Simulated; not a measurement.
The structure below was handed to an optimiser as a first guess. Ge2H6Si2, drawn as [SiH2]=[Si]1[GeH2][GeH2]1.

```xyz
10

Si     2.6109     0.1138    -0.1713
Ge    -1.5028     1.0849     0.2066
Ge    -1.4172    -1.2122    -0.0150
Si     0.5900     0.0257    -0.0387
H      3.2958     1.4128    -0.0971
H      3.3902    -1.1214    -0.3415
H     -1.9041     1.8770    -1.0639
H     -1.7153     1.6228     1.6447
H     -1.7681    -1.7746    -1.4161
H     -1.5793    -2.0289     1.2924
```
Charge 0, spin multiplicity 1.

The numbers are results of PBE0/def2-TZVP, restricted, not measurements.

After 5 energy evaluations the energy has fallen by 9.57 kcal/mol and the intended bonds are there. The end point (C2v): first-order saddle, 89i cm⁻¹. The lowest imaginary mode moves mainly Si4, H9, H8, H7, H10. The symmetry of the start probably held the run here.
Pushed off the saddle, the structure relaxes by a further 4.66 kcal/mol and now the bonds are those of the previous point (now against before: Si–Si 2.19 against 2.14 Å; sorted bond angles differing by up to 45°; Ge–Ge–Si–Si torsions 98° against 180°). The end point (Cs): minimum.

Final geometry:
```xyz
10

Si     2.2022     0.0813     0.0077
Ge    -1.2286     1.1769     0.0863
Ge    -1.1375    -1.2590    -0.1488
Si     0.4349     0.1404    -1.2835
H      2.9843     1.2864     0.4013
H      3.0735    -1.1162     0.1687
H     -2.3730     1.9127    -0.6302
H     -0.9323     1.8122     1.4525
H     -2.2295    -1.9272    -1.0007
H     -0.7852    -2.1196     1.0731
```

Another start of this set ends 25.8 kcal/mol lower at this level (bonds 1 Ge–Ge, 2 Ge–H, 4 Ge–Si, 4 H–Si; Cs). Bonds are judged by distance (1.2 times the sum of covalent radii, 1.32 for bridging hydrogen, 1.5 where pieces are held stiffly; atoms across a flat four-ring of two O, N, S or halogen bridges, and doubly bridged s-block atoms, are not joined).
